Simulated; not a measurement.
The numbers below are computed, except where a source is named.
All-electron atom: the copper ion Cu+ in [Ar] 3d10.

Code: a radial shooting solver on a logarithmic mesh with Libxc functionals. Model: scalar-relativistic Kohn-Sham, TASK exchange with Perdew-Wang LDA correlation, spin-polarised, spherical densities, finite nucleus; meta-GGA in the generalised Kohn-Sham scheme; Fermi nuclear charge, rms radius 3.8823 fm.

Energy parts (Ry):
| part | energy |
|---|---|
| total | -3308.42855 |
| kinetic | 3356.47973 |
| electron-nucleus | -7953.14947 |
| Hartree | 1422.46392 |
| exchange-correlation | -134.22273 |

Orbitals (lengths in bohr, moments of r in powers of bohr):
| orbital | occ. | eigenvalue (Ry) | <r^2> | <1/r> | <r> | <r^4> |
|---|---|---|---|---|---|---|
| 1s | 2 | -653.2208 | 0.003669 | 29.13 | 0.05221 | 0.00003469 |
| 2s | 2 | -79.51900 | 0.06545 | 6.336 | 0.2354 | 0.007474 |
| 2p | 6 | -68.65746 | 0.05239 | 6.208 | 0.2066 | 0.005572 |
| 3s | 2 | -9.34851 | 0.5957 | 1.988 | 0.7170 | 0.5860 |
| 3p | 6 | -6.11931 | 0.6752 | 1.831 | 0.7547 | 0.8194 |
| 3d | 10 | -0.95627 | 1.331 | 1.399 | 0.9886 | 5.485 |

The highest occupied level is 3d at -13.011 eV. The density falls to 0.001 e/bohr^3 at r = 3.22 bohr. The electron density at the nucleus is 2.239e+04 e/bohr^3 (large components only). Summed over all electrons, <r^2> = 19.01 bohr^2, which gives a Langevin (diamagnetic) susceptibility term of -15.1 x 10^-6 cm^3/mol.

Run on one thread of a shared host, so times are rough (Arm Neoverse V2): 0.14 s of CPU time, 0.15 s wall, 16 iterations on 2189 mesh points.
